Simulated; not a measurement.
Born–Oppenheimer molecular dynamics of BrCl₂GeH₃O (8 atoms, charge 0, multiplicity 1). It starts at the highest image of a converged band, a first-order saddle point between two minima.

Level of theory: RKS LDA/def2-SVP.

```json
{
  "ensemble": "NVE (velocity Verlet)",
  "time step": "0.5 fs",
  "steps asked": "200",
  "starting velocities drawn for": "300 K",
  "seed": "6871"
}
```

Frames 2.5 fs apart, positions in Å, forces in eV/Å.

Velocities at 0 fs (Å/ps):

```
Ge -0.93 1.22 3.67
Cl -3.08 -3.06 -0.65
O -1.11 1.05 -9.11
H -3.49 18.50 6.40
Cl 3.10 -1.90 -0.72
H 12.08 0.34 -1.06
Br 0.83 0.64 -0.99
H 9.34 -0.15 1.51
```

```xyz
8
Properties=species:S:1:pos:R:3:forces:R:3 time_fs=0 energy_less_start_eV=0.000 T=300
Ge 0.209 0.202 0.048 0.00 0.00 0.00
Cl -0.438 0.048 2.438 0.00 0.00 0.00
O 1.764 0.084 -0.785 0.00 0.00 0.00
H 1.820 -0.792 -1.221 0.00 0.00 0.00
Cl -1.270 1.410 -0.914 0.00 0.00 0.00
H -0.345 -1.245 -0.025 0.00 0.00 0.00
Br 1.329 2.240 1.178 0.00 0.00 0.00
H 0.398 1.340 2.288 0.00 0.00 0.00
8
Properties=species:S:1:pos:R:3:forces:R:3 time_fs=2.5 energy_less_start_eV=0.030 T=262
Ge 0.207 0.204 0.057 0.38 -0.04 -0.20
Cl -0.446 0.040 2.436 0.09 0.11 -0.03
O 1.761 0.088 -0.807 -0.35 1.51 0.88
H 1.812 -0.768 -1.216 0.09 -1.45 -0.69
Cl -1.263 1.405 -0.915 -0.08 0.05 -0.02
H -0.315 -1.245 -0.028 -0.08 -0.10 0.02
Br 1.331 2.241 1.176 -0.02 -0.05 0.08
H 0.421 1.340 2.291 -0.04 -0.03 -0.03
8
Properties=species:S:1:pos:R:3:forces:R:3 time_fs=5 energy_less_start_eV=0.026 T=267
Ge 0.205 0.207 0.066 0.62 -0.23 -0.40
Cl -0.453 0.033 2.434 0.17 0.21 -0.06
O 1.757 0.097 -0.827 -0.33 -0.51 0.04
H 1.809 -0.808 -1.241 -0.08 0.65 0.32
Cl -1.255 1.400 -0.917 -0.17 0.10 -0.03
H -0.290 -1.251 -0.029 -0.12 -0.10 0.04
Br 1.333 2.243 1.173 -0.03 -0.08 0.15
H 0.442 1.338 2.293 -0.07 -0.04 -0.05
8
Properties=species:S:1:pos:R:3:forces:R:3 time_fs=7.5 energy_less_start_eV=0.058 T=226
Ge 0.203 0.210 0.075 0.79 -0.49 -0.58
Cl -0.460 0.026 2.433 0.24 0.29 -0.08
O 1.751 0.104 -0.846 -0.42 -0.96 -0.04
H 1.802 -0.819 -1.253 -0.12 1.15 0.54
Cl -1.248 1.396 -0.919 -0.25 0.15 -0.05
H -0.273 -1.263 -0.029 -0.11 0.01 0.06
Br 1.335 2.244 1.171 -0.04 -0.12 0.21
H 0.458 1.333 2.291 -0.09 -0.03 -0.06
8
Properties=species:S:1:pos:R:3:forces:R:3 time_fs=10 energy_less_start_eV=0.070 T=210
Ge 0.203 0.213 0.083 0.91 -0.67 -0.73
Cl -0.467 0.019 2.431 0.29 0.35 -0.08
O 1.744 0.108 -0.864 -0.68 1.13 0.99
H 1.788 -0.775 -1.238 0.03 -0.96 -0.39
Cl -1.241 1.391 -0.921 -0.31 0.18 -0.06
H -0.261 -1.274 -0.025 -0.07 0.14 0.06
Br 1.337 2.246 1.169 -0.06 -0.16 0.26
H 0.470 1.327 2.286 -0.10 -0.01 -0.05
8
Properties=species:S:1:pos:R:3:forces:R:3 time_fs=12.5 energy_less_start_eV=0.084 T=192
Ge 0.203 0.215 0.090 0.95 -0.76 -0.85
Cl -0.473 0.013 2.429 0.32 0.40 -0.07
O 1.734 0.116 -0.880 -0.70 0.95 0.98
H 1.775 -0.776 -1.241 0.03 -0.80 -0.32
Cl -1.234 1.387 -0.923 -0.37 0.21 -0.07
H -0.254 -1.276 -0.017 -0.06 0.17 0.06
Br 1.339 2.247 1.167 -0.08 -0.18 0.30
H 0.475 1.320 2.278 -0.10 0.01 -0.03
8
Properties=species:S:1:pos:R:3:forces:R:3 time_fs=15 energy_less_start_eV=0.111 T=158
Ge 0.203 0.216 0.097 0.93 -0.73 -0.93
Cl -0.479 0.008 2.426 0.34 0.44 -0.05
O 1.722 0.126 -0.891 -0.51 -1.11 0.17
H 1.763 -0.815 -1.260 -0.07 1.25 0.49
Cl -1.229 1.384 -0.925 -0.42 0.24 -0.07
H -0.251 -1.270 -0.006 -0.07 0.07 0.05
Br 1.341 2.248 1.165 -0.09 -0.20 0.33
H 0.474 1.313 2.268 -0.10 0.03 0.00
8
Properties=species:S:1:pos:R:3:forces:R:3 time_fs=17.5 energy_less_start_eV=0.103 T=168
Ge 0.205 0.216 0.103 0.87 -0.58 -0.98
Cl -0.484 0.003 2.424 0.35 0.48 -0.01
O 1.708 0.134 -0.902 -0.48 -0.45 0.44
H 1.748 -0.793 -1.254 -0.01 0.54 0.19
Cl -1.224 1.381 -0.928 -0.44 0.25 -0.06
H -0.251 -1.260 0.008 -0.09 -0.07 0.02
Br 1.343 2.249 1.164 -0.11 -0.22 0.36
H 0.468 1.308 2.257 -0.09 0.05 0.04
8
Properties=species:S:1:pos:R:3:forces:R:3 time_fs=20 energy_less_start_eV=0.133 T=130
Ge 0.207 0.217 0.109 0.73 -0.45 -0.99
Cl -0.489 0.000 2.422 0.35 0.53 0.04
O 1.692 0.140 -0.911 -0.49 1.54 1.17
H 1.733 -0.748 -1.242 0.14 -1.53 -0.62
Cl -1.219 1.378 -0.930 -0.45 0.25 -0.04
H -0.257 -1.253 0.022 -0.07 -0.14 -0.01
Br 1.345 2.250 1.163 -0.15 -0.25 0.39
H 0.455 1.306 2.250 -0.08 0.06 0.06
8
Properties=species:S:1:pos:R:3:forces:R:3 time_fs=22.5 energy_less_start_eV=0.114 T=153
Ge 0.210 0.216 0.113 0.47 -0.49 -0.97
Cl -0.493 -0.003 2.420 0.35 0.57 0.10
O 1.675 0.151 -0.916 -0.14 -0.24 0.40
H 1.724 -0.771 -1.257 0.05 0.21 0.03
Cl -1.216 1.376 -0.932 -0.46 0.25 -0.01
H -0.267 -1.254 0.036 -0.02 -0.09 -0.03
Br 1.346 2.251 1.162 -0.18 -0.27 0.42
H 0.438 1.307 2.245 -0.06 0.06 0.07
8
Properties=species:S:1:pos:R:3:forces:R:3 time_fs=25 energy_less_start_eV=0.147 T=112
Ge 0.213 0.216 0.117 0.13 -0.58 -0.90
Cl -0.496 -0.005 2.418 0.35 0.62 0.15
O 1.656 0.161 -0.920 0.24 -1.42 -0.20
H 1.719 -0.787 -1.272 -0.05 1.35 0.46
Cl -1.213 1.374 -0.935 -0.46 0.24 0.02
H -0.277 -1.260 0.049 0.05 0.03 -0.04
Br 1.348 2.251 1.161 -0.22 -0.29 0.45
H 0.418 1.312 2.245 -0.03 0.05 0.06
8
Properties=species:S:1:pos:R:3:forces:R:3 time_fs=27.5 energy_less_start_eV=0.136 T=125
Ge 0.216 0.215 0.120 -0.18 -0.57 -0.81
Cl -0.499 -0.006 2.416 0.34 0.66 0.20
O 1.639 0.167 -0.924 0.34 0.31 0.31
H 1.712 -0.737 -1.266 0.11 -0.45 -0.23
Cl -1.211 1.372 -0.937 -0.45 0.21 0.06
H -0.285 -1.264 0.058 0.11 0.11 -0.06
Br 1.349 2.251 1.161 -0.27 -0.32 0.48
H 0.396 1.320 2.249 -0.01 0.04 0.04
```

Of the whole run (100 fs, mean temperature of the second half 183 K): The conserved energy stayed within 0.11 meV per atom of its start (net change 0.045 meV per atom), so the integration is sound. A run of 0.1 ps of so small a system gives no equilibrium averages. The orbitals stay closed-shell, which can raise the energy where a bond breaks towards radicals; this wasn't checked here.

Run time: 2.6 min on 4 threads of Arm Neoverse V2, with other jobs on the host, peak memory 0.23 GiB.
